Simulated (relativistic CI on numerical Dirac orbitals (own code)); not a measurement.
# Sensitivity of the levels of Cn4+ to α and to the nuclear radius

These numbers are calculated, not measured: Dirac-Coulomb-Breit CI, separate exchange-only KLI orbitals for each configuration, valence Slater integrals scaled by 0.85, P86 correlation energy added to each configuration, derivatives by finite differences, QED left out (own radial code, finite nucleus).

Configuration list (outside the closed core [Rn] 5f14): 6d6 7s2, 6d7 7s, 6d8, 6d7 7p, 6d6 7s 7p, 6d7 7d, 6d7 8s, 6d6 7s 8s. Levels of other configurations are missing.

With x = (α/α₀)² − 1 an excitation energy changes as ω = ω₀ + qx; K = 2q/ω₀ is the relative enhancement. Terms are leading LS components, so labels can repeat. The field-shift factor is F = δν/δ⟨r²⟩ for the transition from the lowest level.

Lowest level 6d8 3F_4.

```tsv
Level	ω₀ (cm⁻¹)	q (cm⁻¹)	K	F (GHz/fm²)
6d8 3P_2	1801.7	-50780	-56.4	356
6d7 7s 5F_5	12406.2	-204800	-33	1460
6d8 3P_0	17211.2	-30530	-3.55	253
6d7 7s 3P_2	21822.5	-99890	-9.15	798
6d8 3F_3	23171.7	-12590	-1.09	235
6d7 7s 5F_4	23235.9	-183800	-15.8	1340
6d8 3P_1	23277.0	-112600	-9.68	907
6d7 7s 3D_3	29305.3	-178000	-12.1	1330
6d8 1G_4	34382.5	-56240	-3.27	570
6d7 7s 5F_2	35644.2	-152100	-8.54	1240
6d8 3P_2	36483.1	-111000	-6.09	793
6d8 3P_1	36706.9	-125500	-6.84	1000
6d7 7s 5F_3	42123.1	-185900	-8.83	1520
```

At this charge configurations can still be misplaced by up to about 7 % of their energy. Levels and lines within the n = 5 or 6 shells can be off by up to 10 % or somewhat more, and those that change n by about 2 %, since core polarisation is missing.
